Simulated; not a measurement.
Results at the PBE0-D4/def2-TZVP geometry: HOMO–LUMO gap (B3LYP/def2-TZVPP) 5.96 eV; LUMO energy (B3LYP/def2-TZVPP) -1.30 eV; size of the dipole moment (B3LYP/def2-TZVPP) 1.49 D.

Each molecule was computed in one conformer, which needn't be the lowest.

Q: Which molecule gave them?
A. `ClC[SiH2]Br`
B. `OBS[CH](F)[AlH2]`
C. `[F][Ga]([SH])[SeH]`
D. `C#COC=N`

A: B. The others give `C#COC=N`: 6.89, -0.68, 0.88; `ClC[SiH2]Br`: 7.48, -0.51, 2.20; `[F][Ga]([SH])[SeH]`: 5.80, -1.62, 1.60.

B3LYP here is the variant with VWN-RPA as its local correlation; programs differ in this.

Wall times of runs on species here: PBE0-D4/def2-TZVP vibrational analysis (3 runs), 31 s to 2.7 min each. They ran on 2 to 4 threads of various AMD EPYC, Arm Neoverse and Intel Xeon processors, plus one NVIDIA H100 GPU for one of the runs. Shared hosts and GPUs; development build.
